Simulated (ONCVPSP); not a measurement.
# LDA (Perdew-Wang 92) ONCV dataset for Pd, scalar-relativistic all-electron reference.

```
Element                 : palladium (Pd)
Generator               : ONCVPSP 4.0.1
Type                    : optimised norm-conserving Vanderbilt (ONCV)
Functional              : LDA (Perdew-Wang 92)
Relativity              : scalar-relativistic
Frozen core             : [Ar] 3d10
Valence charge          : 18
Reference configuration : 4s2 4p6 4d10
Partial waves           : 4s: rc 1.65 bohr, ncon 5, nbas 8, qcut 7.6 1/bohr, 2 projectors, debl 1 Ha; 4p: rc 1.60 bohr, ncon 4, nbas 9, qcut 9.5 1/bohr, 2 projectors, debl 1.9 Ha; 4d: rc 0.40 bohr, ncon 4, nbas 7, qcut 27.6 1/bohr, 3 projectors, debl 2.3 Ha
Local potential         : polynomial inside 0.30 bohr (lpopt 5, dvloc0 0 Ha)
Core correction         : none
```

All-electron outer shells of the reference configuration (LDA (PZ), scalar-relativistic, ld1.x):

| shell | level (eV) | outermost node (bohr) | outermost maximum (bohr) |
| --- | --- | --- | --- |
| 4s | -85.44 | 0.45 | 0.85 |
| 4p | -51.36 | 0.46 | 0.91 |
| 4d | -4.31 | 0.45 | 1.10 |

(1) Is a potential produced?

## Answers

(1) No. ONCVPSP 4.0.1 stopped with "oncvpsp: lschvkbb ERROR 3 2 100": the bound-state solver with the separable projectors failed. The 4d radius of 0.40 bohr lies inside the outermost node of the all-electron wave at 0.45 bohr.

Timing: the ONCVPSP run behind this lasted 3.4 s of wall time on one thread (processor not recorded).
